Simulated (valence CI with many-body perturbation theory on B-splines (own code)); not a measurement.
**E1 transitions of Hs⁷⁵⁺**

Calculated by configuration interaction combined with many-body perturbation theory (CI+MBPT): five valence electrons over a frozen Dirac-Fock core [Ar] 3d10, a basis of 11 s, 11 p, 10 d, 8 f, 5 g, 2 h functions for each j, with the one-electron correlation potential Σ1, the two-electron term Σ2, the three-electron term Σ3, Breit, model QED; selected CI, second order for the rest, scaled by the run's own slope (own B-spline code, finite nucleus).

No measured spectrum was set against this ion. As an estimate, large intervals hold to a few tenths of a per cent, small ones and those within an open d or f shell to about a per cent. Among the levels kept, up to 2200 cm⁻¹ of a level comes from second order outside the variational space, and about a tenth of that is noise between levels of different J, which matters for small intervals.

Lines 101 to 150 of 578 in falling wavelength, among levels below 16534 × 10³ cm⁻¹, chosen from the strongest by gf and those to the six lowest levels. Wavelengths and rates use the calculated energies. Electric multipoles are in the length gauge with retardation, E1 and E2 with the static RPA response of the core. Weak lines are less certain than strong ones. Lines between different terms over intervals too small for the method are left out, as are lines whose strength nearly cancels. Where a level lies close to another of its J and parity, the split of strength between their lines is uncertain. The highest levels of a list are the least certain.

Levels are named by their leading jj configuration (3d3/2^4 stands for four electrons in 3d with j = 3/2), which in mixed levels can hold well under half, so a name can repeat and another be missing. Letters in brackets count levels of one name in rising energy.

| λ vac (nm) | Upper | Lower | A (s⁻¹) | log gf | Branch % |
| --- | --- | --- | --- | --- | --- |
| 4.277 | (4s^2 4p1/2 4d3/2 4f5/2) J=9/2 | (4s^2 4p1/2 4d3/2 4d5/2) J=9/2 | 6.13e+10 | -0.77 | 46.4 |
| 4.203 | (4s^2 4p1/2 4p3/2 4d3/2) J=5/2 [a] | (4s^2 4p1/2^2 4f5/2) J=5/2 | 1.91e+09 | -2.52 | 3.6 |
| 4.177 | (4s^2 4p1/2 4p3/2 4d3/2) J=3/2 [a] | (4s^2 4p1/2^2 4f5/2) J=5/2 | 2.76e+09 | -2.54 | 0.2 |
| 4.175 | (4s 4p1/2^2 4d3/2 4f7/2) J=11/2 | (4s 4p1/2^2 4p3/2 4f7/2) J=11/2 | 6.73e+10 | -0.68 | 10.2 |
| 4.129 | (4s 4p1/2^2 4d3/2 4f5/2) J=9/2 | (4s 4p1/2^2 4d3/2 4d5/2) J=9/2 | 7.36e+10 | -0.73 | 20.8 |
| 4.128 | (4s 4p1/2^2 4d3/2 4d5/2) J=9/2 | (4s 4p1/2^2 4p3/2 4d5/2) J=9/2 | 8.84e+10 | -0.65 | 20.4 |
| 4.113 | (4s^2 4p1/2^2 4f5/2) J=5/2 | (4s^2 4p1/2^2 4d5/2) J=5/2 | 2.43e+10 | -1.43 | 1.9 |
| 4.057 | (4s^2 4p1/2 4p3/2 4d3/2) J=5/2 [b] | (4s^2 4p1/2 4p3/2^2) J=5/2 | 8.24e+09 | -1.91 | 0.0 |
| 3.999 | (4s^2 4p1/2 4p3/2 4d3/2) J=3/2 [b] | (4s^2 4p1/2 4p3/2^2) J=5/2 | 7.25e+09 | -2.16 | 0.0 |
| 3.934 | (4s^2 4p1/2 4p3/2 4d3/2) J=5/2 [b] | (4s^2 4p1/2 4p3/2^2) J=3/2 | 1.05e+10 | -1.83 | 0.0 |
| 3.933 | (4s^2 4p1/2 4d3/2 4f7/2) J=9/2 [b] | (4s^2 4p1/2 4p3/2 4f7/2) J=7/2 [a] | 5.41e+10 | -0.90 | 0.2 |
| 3.880 | (4s^2 4p1/2 4p3/2 4d3/2) J=3/2 [b] | (4s^2 4p1/2 4p3/2^2) J=3/2 | 3.37e+09 | -2.52 | 0.0 |
| 3.866 | (4s^2 4p1/2 4p3/2 4d3/2) J=1/2 [b] | (4s^2 4p1/2 4p3/2^2) J=3/2 | 5.65e+10 | -1.60 | 0.2 |
| 3.806 | (4s^2 4p1/2 4p3/2^2) J=5/2 | (4s^2 4p1/2^2 4d5/2) J=5/2 | 2.51e+09 | -2.49 | 2.6 |
| 3.694 | (4s^2 4p1/2 4d3/2 4f7/2) J=9/2 [b] | (4s^2 4p1/2 4d3/2 4d5/2) J=7/2 [b] | 8.98e+10 | -0.74 | 0.3 |
| 3.670 | (4s^2 4p1/2 4p3/2 4f7/2) J=7/2 [a] | (4s^2 4p1/2 4p3/2 4d5/2) J=5/2 [b] | 1.16e+11 | -0.73 | 4.4 |
| 3.660 | (4s^2 4p1/2 4p3/2 4f7/2) J=5/2 [a] | (4s^2 4p1/2 4p3/2 4d5/2) J=5/2 [b] | 1.14e+11 | -0.86 | 14.1 |
| 3.658 | (4s^2 4p1/2 4d5/2 4f7/2) J=7/2 [a] | (4s^2 4p1/2 4d5/2^2) J=7/2 | 2.01e+11 | -0.49 | 8.4 |
| 3.656 | (4s^2 4p1/2 4d5/2 4f7/2) J=9/2 [a] | (4s^2 4p1/2 4d5/2^2) J=9/2 | 1.97e+11 | -0.40 | 9.0 |
| 3.654 | (4s^2 4p1/2 4p3/2 4f7/2) J=7/2 [b] | (4s^2 4p1/2 4p3/2 4d5/2) J=7/2 [b] | 1.13e+11 | -0.74 | 12.4 |
| 3.646 | (4s 4p1/2^2 4p3/2 4f7/2) J=7/2 [b] | (4s 4p1/2^2 4p3/2 4d5/2) J=5/2 [b] | 3.00e+11 | -0.32 | 2.6 |
| 3.639 | (4s^2 4p1/2 4p3/2 4f7/2) J=9/2 [b] | (4s^2 4p1/2 4p3/2 4d5/2) J=7/2 [b] | 2.90e+11 | -0.24 | 40.7 |
| 3.633 | (4s 4p1/2^2 4p3/2 4f7/2) J=3/2 | (4s 4p1/2^2 4p3/2 4d5/2) J=1/2 | 3.55e+11 | -0.55 | 38.5 |
| 3.622 | (4s 4p1/2^2 4d3/2 4f7/2) J=5/2 [b] | (4s 4p1/2^2 4p3/2 4f5/2) J=3/2 [a] | 1.00e+11 | -0.93 | 11.0 |
| 3.618 | (4s^2 4p1/2 4p3/2 4f7/2) J=7/2 [b] | (4s^2 4p1/2 4p3/2 4d5/2) J=5/2 [b] | 1.90e+11 | -0.52 | 20.9 |
| 3.615 | (4s^2 4p1/2 4d3/2 4f7/2) J=7/2 [b] | (4s^2 4p1/2 4d3/2 4d5/2) J=5/2 [b] | 2.11e+11 | -0.48 | 0.5 |
| 3.591 | (4s^2 4p1/2 4p3/2 4f7/2) J=5/2 [b] | (4s^2 4p1/2 4p3/2 4d5/2) J=3/2 [b] | 3.89e+11 | -0.34 | 32.5 |
| 3.590 | (4s^2 4p1/2 4p3/2 4f7/2) J=3/2 | (4s^2 4p1/2 4p3/2 4d5/2) J=1/2 | 3.87e+11 | -0.52 | 43.5 |
| 3.586 | (4s 4p1/2^2 4p3/2 4f7/2) J=7/2 [a] | (4s 4p1/2^2 4p3/2 4d5/2) J=7/2 [a] | 1.42e+11 | -0.66 | 8.5 |
| 3.583 | (4s 4p1/2^2 4p3/2 4f7/2) J=9/2 [a] | (4s 4p1/2^2 4p3/2 4d5/2) J=7/2 [a] | 2.97e+11 | -0.24 | 29.7 |
| 3.579 | (4s^2 4p1/2 4d5/2 4f7/2) J=5/2 [a] | (4s^2 4p1/2 4d5/2^2) J=5/2 | 3.60e+11 | -0.38 | 13.3 |
| 3.572 | (4s^2 4p1/2 4d5/2 4f7/2) J=3/2 [a] | (4s^2 4p1/2 4d5/2^2) J=3/2 | 4.17e+11 | -0.50 | 15.7 |
| 3.568 | (4s 4p1/2^2 4d3/2 4f7/2) J=7/2 [b] | (4s 4p1/2^2 4d3/2 4d5/2) J=5/2 [b] | 3.61e+11 | -0.26 | 45.1 |
| 3.566 | (4s 4p1/2^2 4d3/2 4f7/2) J=3/2 | (4s 4p1/2^2 4d3/2 4d5/2) J=1/2 | 3.13e+11 | -0.62 | 29.3 |
| 3.549 | (4s 4p1/2^2 4p3/2 4f7/2) J=5/2 [a] | (4s 4p1/2^2 4p3/2 4d5/2) J=3/2 [a] | 4.36e+11 | -0.31 | 29.0 |
| 3.543 | (4s^2 4p1/2 4d3/2 4f7/2) J=5/2 [b] | (4s^2 4p1/2 4d3/2 4d5/2) J=3/2 [b] | 4.12e+11 | -0.33 | 1.0 |
| 3.535 | (4s^2 4p1/2 4d3/2 4f7/2) J=9/2 [a] | (4s^2 4p1/2 4d3/2 4d5/2) J=9/2 | 8.39e+10 | -0.80 | 9.3 |
| 3.534 | (4s 4p1/2^2 4p3/2 4f7/2) J=5/2 [b] | (4s 4p1/2^2 4p3/2 4d5/2) J=3/2 [b] | 3.98e+11 | -0.35 | 3.1 |
| 3.526 | (4s 4p1/2^2 4d3/2 4f7/2) J=7/2 [b] | (4s 4p1/2^2 4d3/2 4d5/2) J=7/2 [b] | 9.70e+10 | -0.84 | 12.1 |
| 3.526 | (4s^2 4p1/2 4d5/2 4f7/2) J=3/2 [b] | (4s^2 4p1/2 4d5/2^2) J=1/2 | 5.91e+11 | -0.36 | 20.7 |
| 3.522 | (4s^2 4p1/2^2 4f7/2) J=7/2 | (4s^2 4p1/2^2 4d5/2) J=5/2 | 6.57e+11 | -0.01 | 99.9 |
| 3.520 | (4s 4p1/2^2 4d3/2 4f7/2) J=5/2 [b] | (4s 4p1/2^2 4d3/2 4d5/2) J=3/2 [b] | 2.58e+11 | -0.54 | 28.3 |
| 3.518 | (4s^2 4p1/2 4d3/2 4f7/2) J=5/2 [a] | (4s^2 4p1/2 4d3/2 4d5/2) J=3/2 [a] | 3.91e+11 | -0.36 | 9.1 |
| 3.515 | (4s^2 4p1/2 4p3/2 4f7/2) J=7/2 [a] | (4s^2 4p1/2 4p3/2 4d5/2) J=5/2 [a] | 3.39e+11 | -0.30 | 12.8 |
| 3.515 | (4s^2 4p1/2 4d5/2 4f7/2) J=1/2 | (4s^2 4p1/2 4d5/2^2) J=1/2 | 7.87e+11 | -0.54 | 28.5 |
| 3.512 | (4s^2 4p3/2^2 4d3/2) J=7/2 | (4s^2 4p1/2 4d3/2 4d5/2) J=5/2 [a] | 1.67e+11 | -0.61 | 1.2 |
| 3.510 | (4s^2 4p1/2 4d3/2 4f7/2) J=7/2 [a] | (4s^2 4p1/2 4d3/2 4d5/2) J=5/2 [a] | 2.83e+11 | -0.38 | 3.0 |
| 3.507 | (4s 4p1/2^2 4p3/2 4f7/2) J=7/2 [a] | (4s 4p1/2^2 4p3/2 4d5/2) J=5/2 [a] | 4.22e+11 | -0.21 | 25.4 |
| 3.506 | (4s^2 4p1/2 4d3/2 4f7/2) J=3/2 | (4s^2 4p1/2 4d3/2 4d5/2) J=1/2 | 5.09e+11 | -0.43 | 52.3 |
| 3.503 | (4s 4p1/2^2 4d3/2 4f7/2) J=5/2 [b] | (4s 4p1/2^2 4d3/2 4d5/2) J=5/2 [b] | 2.12e+11 | -0.63 | 23.2 |

Problem. How does gf follow from A for the line at 4.129 nm?

Solution. gf = 1.4992 × (2J+1)_upper × A / σ², with σ = 2422041 cm⁻¹ and 2J+1 = 10: gf = 0.188.

The calculation behind this needed 9.1 min on one thread of Arm Neoverse N1. The host was shared, so the time is rough.
